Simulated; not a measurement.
Species: Fe4+. Configuration: [Ar] 3d4.

Calculated with a radial shooting solver on a logarithmic mesh with Libxc functionals: scalar-relativistic Kohn-Sham, PW91, spin-unpolarised, spherical densities, point nucleus.

Energy parts (hartree):
| part | energy |
|---|---|
| total | -1268.65362 |
| kinetic | 1283.95934 |
| electron-nucleus | -2985.06644 |
| Hartree | 486.63238 |
| exchange-correlation | -54.17890 |

Orbitals (lengths in bohr, moments of r in powers of bohr):
| orbital | occ. | eigenvalue (hartree) | <r> |
|---|---|---|---|
| 1s | 2 | -259.5028 | 0.05846 |
| 2s | 2 | -32.40399 | 0.2669 |
| 2p | 6 | -27.95071 | 0.2355 |
| 3s | 2 | -5.60457 | 0.7949 |
| 3p | 6 | -4.33801 | 0.8290 |
| 3d | 4 | -2.33376 | 0.9208 |
| 4s | 0 | -1.61849 | 2.082 |
| 4p | 0 | -1.31471 | 2.306 |

The highest occupied level is 3d at -63.505 eV. Summed over all electrons, <r^2> = 11.05 bohr^2, which gives a Langevin (diamagnetic) susceptibility term of -8.75 x 10^-6 cm^3/mol. The density falls to 0.001 e/bohr^3 at r = 2.52 bohr. For comparison, the ionisation energy in NIST's Atomic Spectra Database is 75.0 eV (semi-empirical). In exact Kohn-Sham theory the highest level is minus the ionisation energy, but local and semilocal functionals leave it too shallow, through self-interaction and a potential that decays too fast; potentials with the right tail come closer.

Beside tabulated values, note that spin-unpolarised runs miss the spin-polarisation part of the exchange energy of open shells.

Cost: the run behind this took 0.08 s of wall time on one thread (processor not recorded).
